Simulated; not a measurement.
Reactions of `CCCCC(O)CC`.

Program: an electronic-structure code. Geometries: PBE0-D4/def2-TZVP. ΔE: electronic, gas phase. CCSD(T)/CBS is the MP2 limit (def2-TZVPP, def2-QZVPP) plus CCSD(T) − MP2 in def2-TZVPP, frozen cores. This one scheme is used for every species. DFT in def2-TZVPP. Each species was taken in one conformer, which may not be the lowest.

| reaction | CCSD(T)/CBS(def2) (eV) |
| --- | --- |
| `CCCCC(O)CC` + `[NH2][AlH2]` → `CC[NH][AlH2]` + `CCC(O)CC` | 0.36 |
| `CCCCC(O)CC` + `NN` → `CCNN` + `CCC(O)CC` | 0.16 |
| `CCCCC(O)CC` + HCl → `CCC(O)Cl` + `CCCC` | 0.06 |
| `CCCCC(O)CC` + H₂S → `CCS` + `CCCCCO` | 0.27 |
| `CCCCC(O)CC` + H₂S → `CCC(O)S` + `CCCC` | 0.10 |
| `CCCCC(O)CC` + `[OH][AlH2]` → `CC[O][AlH2]` + `CCCCCO` | ? |
| `CCCCC(O)CC` + H₂S → `CCCCS` + `CCCO` | 0.24 |
| `CCCCC(O)CC` + `CCCCCCCC` → `CCCCCCCCCCC` + `CCC(C)O` | -0.01 |
| `CCCCC(O)CC` + HCl → `CCCCCl` + `CCCO` | ? |
| `CCCCC(O)CC` + CH₃OH → `CCCCC(CC)CO` + H₂O | ? |

Problem. Fill in the missing values. (Best estimate.)

Solution. The calculation gave: `CCCCC(O)CC` + `[OH][AlH2]` → `CC[O][AlH2]` + `CCCCCO`: +0.67 eV; `CCCCC(O)CC` + HCl → `CCCCCl` + `CCCO`: +0.32 eV; `CCCCC(O)CC` + CH₃OH → `CCCCC(CC)CO` + H₂O: -0.47 eV.

Largest T1 diagnostic: 0.012, for `[OH][AlH2]`.

Wall times of runs on species here: PBE0-D4/def2-TZVP vibrational analysis (17 runs), 0.8 s to 4.7 min each. They ran on 2 to 4 threads of various AMD EPYC, Arm Neoverse and Intel Xeon processors (where recorded). Some shared hosts; development build.
